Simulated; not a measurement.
All-electron atom: the californium ion Cf+ in [Rn] 5f10 7s1 (the NIST ground configuration).

Calculated with a radial shooting solver on a logarithmic mesh with Libxc functionals: scalar-relativistic Kohn-Sham, LDA (Slater exchange, VWN5 correlation), spin-polarised, spherical densities, point nucleus; open shells are filled with parallel spins first (spin-orbit coupling, left out, can overturn this in heavy ions).

Energy parts (eV):
total: -896060.45
kinetic: 1088033.31
electron-nucleus: -2299947.48
Hartree: 329852.76
exchange-correlation: -13999.04

Orbitals (lengths in bohr, moments of r in powers of bohr):
| orbital | occ. | eigenvalue (eV) | <r> |
|---|---|---|---|
| 1s up | 1 | -135743.5 | 0.01237 |
| 1s down | 1 | -135743.5 | 0.01237 |
| 2s up | 1 | -26019.85 | 0.05192 |
| 2s down | 1 | -26019.82 | 0.05192 |
| 2p up | 3 | -21068.03 | 0.04937 |
| 2p down | 3 | -21067.99 | 0.04937 |
| 3s up | 1 | -6704.109 | 0.1342 |
| 3s down | 1 | -6703.614 | 0.1342 |
| 3p up | 3 | -5351.489 | 0.1401 |
| 3p down | 3 | -5350.971 | 0.1401 |
| 3d up | 5 | -4298.839 | 0.1279 |
| 3d down | 5 | -4298.415 | 0.1279 |
| 4s up | 1 | -1773.105 | 0.2888 |
| 4s down | 1 | -1772.734 | 0.2888 |
| 4p up | 3 | -1332.946 | 0.3142 |
| 4p down | 3 | -1332.601 | 0.3142 |
| 4d up | 5 | -932.5636 | 0.3249 |
| 4d down | 5 | -932.1839 | 0.3248 |
| 4f up | 7 | -522.2303 | 0.3157 |
| 4f down | 7 | -521.7059 | 0.3157 |
| 5s up | 1 | -409.9398 | 0.5886 |
| 5s down | 1 | -408.3768 | 0.5880 |
| 5p up | 3 | -269.5903 | 0.6673 |
| 5p down | 3 | -267.6558 | 0.6664 |
| 5d up | 5 | -134.0287 | 0.7737 |
| 5d down | 5 | -131.8102 | 0.7728 |
| 5f up | 7 | -11.8000 | 1.185 |
| 5f down | 3 | -9.6672 | 1.208 |
| 6s up | 1 | -64.1462 | 1.298 |
| 6s down | 1 | -62.1389 | 1.304 |
| 6p up | 3 | -31.7051 | 1.650 |
| 6p down | 3 | -30.1663 | 1.663 |
| 6d up | 0 | -7.1274 | 2.959 |
| 6d down | 0 | -6.1311 | 3.066 |
| 7s up | 1 | -10.0295 | 3.500 |
| 7s down | 0 | -9.0766 | 3.583 |
| 7p up | 0 | -5.4827 | 4.785 |
| 7p down | 0 | -4.8457 | 5.065 |

The highest occupied level is 5f down at -9.667 eV. For comparison, the ionisation energy in NIST's Atomic Spectra Database is 12.0 eV (semi-empirical). In exact Kohn-Sham theory the highest level is minus the ionisation energy, but local and semilocal functionals leave it too shallow, through self-interaction and a potential that decays too fast; potentials with the right tail come closer. Spin moment in Bohr magnetons: 5. The density falls to 0.001 e/bohr^3 at r = 4.39 bohr.

Time and hardware: the run behind this needed 0.54 s of wall time on one thread (processor not recorded).
